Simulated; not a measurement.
PBE exchange is replaced step by step with exact exchange (0 % is PBE, 25 % PBE0; no dispersion term), basis def2-SVP. System: Cu(PH3)Ph (C₆H₈CuP). The state is a singlet with charge 0. Geometry: r2SCAN-D4/def2-SVP.

Geometry of the singlet:

```tsv
atom	x (Å)	y (Å)	z (Å)
Cu1	0.8428	-1.3781	-0.7392
P2	1.8905	-3.0627	-1.6557
H3	2.0837	-3.0950	-3.0647
H4	1.3871	-4.3862	-1.5160
H5	3.2346	-3.3444	-1.2851
C6	-0.0602	0.0892	0.0526
C7	-1.1495	0.7277	-0.5829
C8	-1.8202	1.8124	-0.0054
C9	-1.4190	2.3008	1.2419
C10	-0.3449	1.6939	1.9003
C11	0.3169	0.6099	1.3114
H12	-1.4948	0.3743	-1.5627
H13	-2.6605	2.2798	-0.5307
H14	-1.9400	3.1489	1.6980
H15	-0.0215	2.0679	2.8781
H16	1.1549	0.1615	1.8600
```

The restricted singlet is unstable towards broken spin symmetry in Hartree–Fock (as tested in another run); at PBE-D4/def2-SVP, PBE with 10 % exact exchange/def2-SVP, PBE with 15 % exact exchange/def2-SVP, PBE0-D4/def2-SVP and others this wasn't settled.

```
exact exchange (%)  HOMO (eV)  LUMO (eV)  gap (eV)
                 0      -4.79      -1.28      3.51
                15      -5.44      -0.77      4.68
                25      -5.90      -0.42      5.47
                40      -6.56       0.09      6.66
```

(1) Estimate the row for 10 %.

## Answers

(1) 
| exact exchange (%) | HOMO (eV) | LUMO (eV) | gap (eV) |
| --- | --- | --- | --- |
| 10 | -5.22 | -0.94 | 4.28 |

Cost: 5 timed runs behind this (inputs of 16 atoms) took 2 to 3.3 s of wall time each (median 3 s), on 4 threads of Intel Xeon at 2.8 GHz. For example: PBE-D4/def2-SVP single point, 2 s; PBE0-D4/def2-SVP single point, 2.9 s. Launch command: `dft run in.yaml --threads 4 --pin off --events-out ev --progress --plain --max-ram 4787MiB`. This isn't a like-for-like benchmark. The hosts were shared with other jobs. The program was a development build.
